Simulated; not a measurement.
Reactions of `O[SiH](O)N[SiH2]F`.

Computed with an electronic-structure code on PBE0-D4/def2-TZVP structures; ΔE is electronic, products minus reactants. CBS: MP2 limit from def2 TZ/QZ plus the TZ coupled-cluster correction, frozen cores. This one scheme is used for every species, atoms too. No spin–orbit coupling; open shells (•) take unrestricted orbitals. Spin–orbit coupling would lower the free atoms: a little for F, O, Si. Each species was taken in one conformer, which may not be the lowest.

(1) Order these by ΔE at CCSD(T)/CBS, lowest first. (An estimate is asked.)
A. `O[SiH](O)N[SiH2]F` + `FC[SiH](F)F` → `O[SiH](F)N[SiH2]F` + `OC[SiH](F)F`
B. `O[SiH](O)N[SiH2]F` + `C[SiH](F)S` → `C[SiH](F)S[SiH](O)O` + `N[SiH2]F`
C. `O[SiH](O)N[SiH2]F` + `F[SiH2][CH2][AlH2]` → `O[SiH](O)C[SiH2]F` + `F[SiH2][NH][AlH2]`
D. `O[SiH](O)N[SiH2]F` → F• + 6 H• + N• + 2 O• + 2 Si•
E. `O[SiH](O)N[SiH2]F` + `[AlH2][SH]` → `F[SiH2][S][AlH2]` + `N[SiH](O)O`
F. `O[SiH](O)N[SiH2]F` + H₂O → `O[SiH2]N[SiH](O)O` + H–F

Largest T1 diagnostic: 0.012, for Si•.

## Answers

(1) A (-45.2 kJ/mol), C (-35.3 kJ/mol), B (-1.9 kJ/mol), E (+8.4 kJ/mol), F (+41.0 kJ/mol), D (+4602.4 kJ/mol).

Wall-clock times of runs on species here: PBE0-D4/def2-TZVP vibrational analysis (10 runs), 0.8 s to 2.9 min each. They ran on 2 threads of various AMD EPYC and Arm Neoverse processors (where recorded). Some shared hosts; development build.
